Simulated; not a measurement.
Cost and result up the ladder for Nb(NMe)(NMe2)3 (C7H21N4Nb) (33 atoms). The state is a singlet with charge 0. Geometry: PBE-D4/def2-SVP.

```xyz
33

Nb    0.084    0.254   -0.061
N     0.626    1.899   -0.449
C     1.059    3.217   -0.761
H     0.210    3.871   -1.070
H     1.549    3.710    0.112
H     1.798    3.224   -1.597
N     1.014   -1.006   -1.336
C     1.786   -0.679   -2.517
C     1.017   -2.424   -1.040
H     2.854   -0.999   -2.420
H     1.773    0.413   -2.699
H     1.382   -1.183   -3.430
H     0.448   -2.647   -0.110
H     0.555   -3.030   -1.859
H     2.051   -2.821   -0.881
N    -1.921    0.205   -0.304
C    -2.827    1.316   -0.507
C    -2.585   -1.081   -0.377
H    -3.342    1.259   -1.499
H    -2.280    2.277   -0.460
H    -3.632    1.343    0.270
H    -1.865   -1.919   -0.253
H    -3.365   -1.202    0.416
H    -3.091   -1.240   -1.362
N     0.605   -0.116    1.856
C     1.471    0.664    2.716
C     0.004   -1.243    2.539
H     0.924    1.063    3.607
H     1.896    1.523    2.164
H     2.322    0.055    3.110
H    -0.684   -1.806    1.869
H     0.767   -1.972    2.909
H    -0.604   -0.926    3.423
```

The program on 2 threads of AMD EPYC 7R13 on a shared host and a share (18 GiB) of an NVIDIA H100 80GB HBM3. Times are rough, and most runs start from the orbitals of an earlier one. r2SCAN0-D4/def2-TZVP serves as the yardstick here, not as an exact answer. Differences are given only for rows in sets of like size (and for xTB, whose basis is part of the method), since another set adds its own error. Binding counts from free atoms at the same level (Nb sextet, N quartet, C triplet, H doublet; other spins of the atoms weren't run), without zero-point energy or a counterpoise term.

In the def2 sets Nb takes a core potential; there is no spin–orbit coupling. Correlated methods freeze 11 core orbitals; core or outer-core shells of Nb are correlated, in sets that lack core-valence functions. The rows differ in basis, and correlated rows in double-zeta sets carry the largest basis error. Single mean-field runs in def2-TZVP are fitted with def2-universal-jkfit.

Correlated methods converge slowly with the basis, most of all in double-zeta sets.

| level | functions | wall time |
| --- | --- | --- |
| PBE-D4/def2-SVP | 290 | 2.4 s |
| BHLYP-D4/def2-TZVP | 507 | 2.6 s |
| PBE0-D4/def2-SVP | 290 | 2.7 s |
| r2SCAN-D4/def2-TZVP | 507 | 3.3 s |
| PBE-D4/def2-TZVP (with forces) | 507 | 3.4 s |
| r2SCAN0-D4/def2-TZVP | 507 | 3.4 s |
| MP2/def2-TZVP | 507 | 3.6 s |
| PBE0-D4/def2-TZVP (with forces) | 507 | 3.7 s |
| CCSD(T)/def2-SVP | 290 | 15 s |

Q: Estimate what each level gives for the binding energy per atom (eV).

A: 
| level | binding energy per atom (eV) | difference from r2SCAN0-D4/def2-TZVP (eV) | remarks |
| --- | --- | --- | --- |
| PBE-D4/def2-SVP | 4.19 | – | – |
| BHLYP-D4/def2-TZVP | 3.91 | -0.04 | – |
| PBE0-D4/def2-SVP | 4.09 | – | – |
| r2SCAN-D4/def2-TZVP | 4.03 | 0.08 | – |
| PBE-D4/def2-TZVP (with forces) | 4.14 | 0.19 | – |
| r2SCAN0-D4/def2-TZVP | 3.95 | 0.00 | – |
| MP2/def2-TZVP | 3.96 | 0.01 | test for broken spin undecided |
| PBE0-D4/def2-TZVP (with forces) | 4.04 | 0.09 | – |
| CCSD(T)/def2-SVP | 3.87 | – | test for broken spin undecided |
